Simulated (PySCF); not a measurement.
# Levels of Lr²⁺ from EOM-EA-GCCSD

Reference: closed-shell Lr³⁺, [Rn] 5f14; one electron is added. Calculated with PySCF 2.14, two-component X2C-1e with screened spin-orbit coupling, dyall-v2z with one added diffuse shell each of s, p, d, f type (27s24p18d13f, 280 functions); frozen [Xe] 4f14 5d10; the 238 highest virtual spinors dropped; of the others 110 kept and the rest restored at second order. No Breit or QED terms. Binding energies in eV.

| level | Koopmans | second order | EOM-CCSD |
| --- | --- | --- | --- |
| 7s1/2 | 20.549 | 21.520 | 21.457 |
| 6d3/2 | 18.197 | 19.298 | 19.159 |
| 6d5/2 | 17.670 | 18.486 | 18.385 |
| 7p1/2 | 15.804 | 16.529 | 16.518 |
| 7p3/2 | 14.030 | 14.516 | 14.503 |
| 8s1/2 | 10.050 | 10.303 | 10.282 |
| 7d3/2 | 8.891 | 9.138 | 9.108 |
| 7d5/2 | 8.695 | 8.906 | 8.884 |
| 8p1/2 | 8.336 | 8.564 | 8.574 |

Electric-dipole lines between these computed levels:

```tsv
lower	upper	ΔE (eV)	vacuum wavelength (nm)
7s1/2	7p1/2	4.939	251.0
7s1/2	7p3/2	6.955	178.3
7s1/2	8p1/2	12.884	96.23
6d3/2	7p1/2	2.640	469.6
6d3/2	7p3/2	4.656	266.3
6d3/2	8p1/2	10.585	117.1
6d5/2	7p3/2	3.882	319.4
7p1/2	8s1/2	6.237	198.8
7p1/2	7d3/2	7.411	167.3
7p3/2	8s1/2	4.221	293.7
7p3/2	7d3/2	5.395	229.8
7p3/2	7d5/2	5.618	220.7
8s1/2	8p1/2	1.708	725.8
7d3/2	8p1/2	0.534	2321
```

For comparison, the ionisation energy of Lr²⁺ is 21.8 ± 0.04 eV (theoretical estimate listed by NIST; NIST Atomic Spectra Database, ionization energies).

The highest levels are limited by the diffuse functions of the basis.

Time and hardware: the PySCF run behind this needed 2 min on 8 threads of Intel Xeon Platinum 8488C. The host was shared, so the time is rough. Work shared with other runs, such as the integrals, isn't counted.
